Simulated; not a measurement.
The numbers below are computed, except where a source is named.
Q: Neutral uranium is in [Rn] 5f4 7s2. Level of theory: scalar-relativistic Kohn-Sham, BLYP, spin-polarised, spherical densities, finite nucleus; Fermi nuclear charge, rms radius of each element as measured or else 0.836 A^(1/3) + 0.57 fm (a radial shooting solver on a logarithmic mesh with Libxc functionals). Open shells are filled with parallel spins first. One electron is removed from 5f, 7s, 6s, 6p in turn, with full relaxation. Which removal costs least, and what does each cost?

A: 7s 5.793 eV; 5f 5.888 eV; 6p 24.113 eV; 6s 48.252 eV. The 7s electron leaves first.

Run times: 5 timed runs behind this took 0.26 to 0.3 s of wall time each (median 0.29 s), on one thread (processor not recorded).
